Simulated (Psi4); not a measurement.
Intended: trigermane (H8Ge3), singlet, at a GFN2-xTB geometry, HF/STO-3G (Psi4).

Input for Psi4:
```
memory 20 MB

molecule {
0 1
  Ge    1.90001561    0.78760798    0.01267175
  Ge    0.15905914   -0.82974910   -0.11782222
  Ge   -2.05434673    0.01685078    0.10147719
  H     3.27897541    0.21486417   -0.12015679
  H     1.80378477    1.84519785   -1.04687745
  H     1.90523439    1.54160056    1.30964904
  H     0.39427060   -1.90879813    0.91539890
  H     0.28126416   -1.60150252   -1.41267263
  H    -2.46127627    0.90549142   -1.03640104
  H    -2.24165164    0.85542957    1.33132862
  H    -3.11189834   -1.04299234    0.17727632
}

set basis sto-3g

energy('scf')
print_variables()
```

Output, abridged:

```
Traceback (most recent call last):
  File "psi4", line 357, in <module>
  File "site-packages/psi4/driver/inputparser.py", line 702, in process_input
  File "__init__.py", line 208, in sub
  File "site-packages/psi4/driver/inputparser.py", line 258, in process_memory_command
  File "site-packages/psi4/driver/p4util/util.py", line 215, in set_memory
psi4.driver.p4util.exceptions.ValidationError: set_memory(): Requested 19.1 MiB (20.0 MB); minimum 250 MiB (263 MB). Please, sir, I want some more.
```

Question: What went wrong, and how is it mended?

Answer: The memory is far too small. The program stops before any SCF cycle: `psi4.driver.p4util.exceptions.ValidationError: set_memory(): Requested 19.1 MiB (20.0 MB); minimum 250 MiB (263 MB). Please, sir, I want some more.`. Mend: memory 2 GB.
```diff
-memory 20 MB
+memory 2 GB
```
The mended run converges to -6160.01443 Eh.
